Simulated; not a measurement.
The numbers below are computed, except where a source is named.
Species: Rn+. Configuration: [Xe] 4f14 5d9.5 6s2 6p5 5f0.5 (fractional occupations, a model configuration). Code: a radial shooting solver on a logarithmic mesh with Libxc functionals. Model: Dirac Kohn-Sham, PBE, spin-unpolarised, spherical densities, finite nucleus; open shells fill j = l - 1/2 first; Fermi nuclear charge, rms radius 5.6915 fm.

Normalised radial functions P(r) = r R(r) (large component), r in bohr:

```
   r/bohr * 5p3/2, o 6p3/2 (the largest magnitude, 1.27, reaches the edge; | marks zero, & curves that meet)
 0.001163                             &
 0.001387                             &
 0.001641                             &
 0.001957                             &
 0.002314                             &
  0.00276                             &
 0.003265                             &
 0.003893                             o*
 0.004605                             o*
 0.005491                             o*
 0.006496                             o*
 0.007746                             |o*
 0.009163                             |o*
  0.01093                             |o *
  0.01293                             |o  *
  0.01541                             | o *
  0.01823                             | o  *
  0.02174                             | o   *
  0.02572                             | o    *
  0.03067                             |  o   *
  0.03628                             |  o   *
  0.04326                             | o    *
  0.05117                             | o  *
  0.06102                             |o*
  0.07218                            &|
  0.08607                        *  o |
   0.1018                    *     o  |
   0.1214                   *     o   |
   0.1436                    *     o  |
   0.1713                        *  o |
   0.2026                             |o*
   0.2416                             |   o     *
   0.2858                             |    o         *
   0.3408                             |    o        *
   0.4031                             | o     *
   0.4807                          *o |
   0.5686               *       o     |
    0.678      *              o       |
   0.8021  *                   o      |
   0.9564    *                     o  |
    1.131          *                  | o
    1.349                *            |        o
    1.596                      *      |            o
    1.903                          *  |               o
    2.251                            *|               o
    2.684                             *             o
    3.175                             *         o
    3.786                             *     o
    4.479                             *   o
    5.341                             * o
    6.318                             *o
    7.534                             &
    8.912                             &
    10.63                             &
    12.57                             &
    14.99                             &
    17.73                             &
    21.15                             &
    25.01                             &
    29.83                             &
```

5p3/2: eigenvalue -134.10 eV, 3 radial nodes at r = 0.0678, 0.193, 0.462 bohr, <r> = 0.893 bohr, 90 % of the charge inside 1.28 bohr. 6p3/2: eigenvalue -17.875 eV, 4 radial nodes at r = 0.0677, 0.191, 0.448, 1.06 bohr, <r> = 2.35 bohr, 90 % of the charge inside 3.42 bohr.

Cost: the calculation behind this needed 0.28 s (wall time) on one thread of Arm Neoverse N1. The host was shared with other jobs.
